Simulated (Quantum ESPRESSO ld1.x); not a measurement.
No+, configuration [Rn] 5f13 7s2 (not the ground configuration). All-electron calculation, scalar-relativistic Kohn-Sham, LDA (Slater exchange, Perdew-Zunger correlation), spin-polarised, spherical densities, point nucleus; open shells are filled with parallel spins first. Program: ld1.x of Quantum ESPRESSO 7.5.

X-ray form factor f0, the Fourier transform of the density (f0(0) = 101):

sin(theta)/lambda (1/angstrom)  f0 (electrons)
0.05                                    99.747
0.1                                     96.476
0.15                                    92.128
0.2                                     87.381
0.25                                    82.561
0.3                                     77.839
0.4                                     69.156
0.5                                     61.844
0.6                                     55.840
0.8                                     46.696
1                                       40.038
1.25                                    33.764
1.5                                     28.747
2                                       20.998

Time and hardware: the calculation behind this took 2.2 s on one thread (processor not recorded).
